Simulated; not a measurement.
Reactions of C3H6BBr, SMILES `C=C(Br)BC`.

Computed with an electronic-structure code on PBE0-D4/def2-TZVP structures; ΔE is electronic, products minus reactants. CCSD(T)/CBS is the MP2 limit (def2-TZVPP, def2-QZVPP) plus CCSD(T) − MP2 in def2-TZVPP, frozen cores. This one scheme is used for every species, atoms too. Functionals use def2-TZVPP. B3LYP here is the variant with VWN-RPA as its local correlation; programs differ in this. No spin–orbit coupling; open shells (•) take unrestricted orbitals. Spin–orbit coupling would lower the free atoms: a little for B, C; clearly for Br. Elements past krypton have def2 core potentials. For Br, Ge, I outer-core shells are correlated without core-valence functions, so the limit isn't a true one: a few kJ/mol of doubt a bond, and 10 to 20 or more in all where bonds break to atoms. Scalar relativity is left out up to krypton. One conformer a species, not always the lowest.

```tsv
reaction	B3LYP-D4 (kJ/mol)	CCSD/CBS(def2) (kJ/mol)	HF/CBS(def2) (kJ/mol)	r2SCAN-D4 (kJ/mol)	CCSD(T)/CBS(def2) (kJ/mol)
`C=C(Br)BC` + HI → `C=C(I)BC` + HBr	-6	-9	-1	-5	-11
`C=C(Br)BC` + H₂ → `BC(=C)Br` + CH₄	-13	-15	-38	-7	-11
`C=C(Br)BC` + H–F → `C=C(F)BC` + HBr	20	32	6	19	36
`C=C(Br)BC` + H₂ → `C=CBr` + `BC`	20	14	-11	24	21
`C=C(Br)BC` + `OCO` → `CBOCO` + `C=CBr`	-109	-107	-119	-107	-105
`C=C(Br)BC` + `[SH][GeH3]` → `CB[S][GeH3]` + `C=CBr`	-59	-59	-54	-63	-60
`C=C(Br)BC` + `BNC` → `BN(C)BC` + `C=CBr`	-56	-61	-65	-55	-60
`C=C(Br)BC` + `OCS` → `COCS` + `BC(=C)Br`	79	86	72	85	86
`C=C(Br)BC` → B• + Br• + 3 C• + 6 H•	4262	4180	3214	4284	4244
`C=C(Br)BC` → `CB/C=C/Br`	3	5	3	1	6
```

Largest T1 diagnostic: 0.014, for B•.

Wall-clock times of runs on species here (2 to 14 atoms): PBE0-D4/def2-TZVPP single point (20 runs), 0.05 to 4 s each; PBE0-D4/def2-TZVP vibrational analysis (14 runs), 0.15 s to 2.5 min each. They ran on 2 to 4 threads of various AMD EPYC, Arm Neoverse and Intel Xeon processors (where recorded). Some hosts were shared with other jobs. The program was a development build.
